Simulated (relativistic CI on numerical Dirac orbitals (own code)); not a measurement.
Sensitivity of the levels of Lr83+ to α and to the nuclear radius

Calculated at this level of theory: Dirac-Coulomb-Breit CI, KLI orbitals optimised for each configuration, derivatives by finite differences, unscaled Slater integrals, QED left out (own radial code, finite nucleus).

Configurations in the expansion (outside the closed core [Ne]): 3s²3p⁶3d², 3s²3p⁵3d³, 3s²3p⁴3d⁴, 3s3p⁶3d³, 3s3p⁵3d⁴, 3s²3p⁶3d4s, 3s²3p⁶3d4p, 3s²3p⁶4s². Levels of other configurations are missing.

With x = (α/α₀)² − 1 an excitation energy changes as ω = ω₀ + qx; K = 2q/ω₀ is the relative enhancement. Terms are leading LS components, so labels can repeat. The field-shift factor is F = δν/δ⟨r²⟩ for the transition from the lowest level.

Lowest level 3s²3p⁶3d² ³F2.

| Level | ω₀ (cm⁻¹) | q (cm⁻¹) | K | F (GHz/fm²) |
| --- | --- | --- | --- | --- |
| 3s²3p⁶3d² ³P0 | 311626 | 47030 | 0.302 | 10.2 |
| 3s²3p⁶3d² ³F3 | 2793265 | 2.958e+06 | 2.12 | 413 |
| 3s²3p⁶3d² ³P2 | 2921193 | 2.964e+06 | 2.03 | 410 |
| 3s²3p⁶3d² ¹G4 | 2959972 | 2.943e+06 | 1.99 | 416 |
| 3s²3p⁶3d² ³P1 | 2997221 | 2.993e+06 | 2 | 412 |
| 3s²3p⁵3d³ ³D°2 | 3518684 | 407300 | 0.231 | 290 |
| 3s²3p⁵3d³ ³P°1 | 3612532 | 436800 | 0.242 | 293 |
| 3s²3p⁵3d³ ³F°3 | 3636705 | 393200 | 0.216 | 296 |
| 3s²3p⁵3d³ ³P°0 | 3638825 | 431900 | 0.237 | 286 |
| 3s²3p⁶3d² ³F4 | 5681522 | 5.916e+06 | 2.08 | 825 |
| 3s²3p⁶3d² ¹D2 | 5797922 | 5.942e+06 | 2.05 | 825 |
| 3s²3p⁶3d² ¹S0 | 6091532 | 5.966e+06 | 1.96 | 840 |
| 3s²3p⁵3d³ ⁵F°3 | 6184751 | 3.343e+06 | 1.08 | 711 |
| 3s²3p⁵3d³ ⁵G°4 | 6250861 | 3.326e+06 | 1.06 | 720 |
| 3s²3p⁵3d³ ³P°2 | 6274429 | 3.347e+06 | 1.07 | 705 |
| 3s²3p⁵3d³ ³H°6 | 6324424 | 3.264e+06 | 1.03 | 729 |
| 3s²3p⁵3d³ ⁵D°2 | 6327512 | 3.364e+06 | 1.06 | 705 |
| 3s²3p⁵3d³ ⁵D°1 | 6334042 | 3.363e+06 | 1.06 | 686 |
| 3s²3p⁵3d³ ³G°5 | 6339854 | 3.294e+06 | 1.04 | 726 |
| 3s²3p⁵3d³ ³G°3 | 6360194 | 3.335e+06 | 1.05 | 700 |
| 3s²3p⁵3d³ ³F°4 | 6362510 | 3.318e+06 | 1.04 | 698 |
| 3s²3p⁵3d³ ⁵D°0 | 6363963 | 3.359e+06 | 1.06 | 691 |
| 3s²3p⁵3d³ ³G°4 | 6439257 | 3.319e+06 | 1.03 | 708 |

At this charge energies of transitions that change n are usually good to better than 1 %, and those within a shell (Δn = 0) to a few per cent.
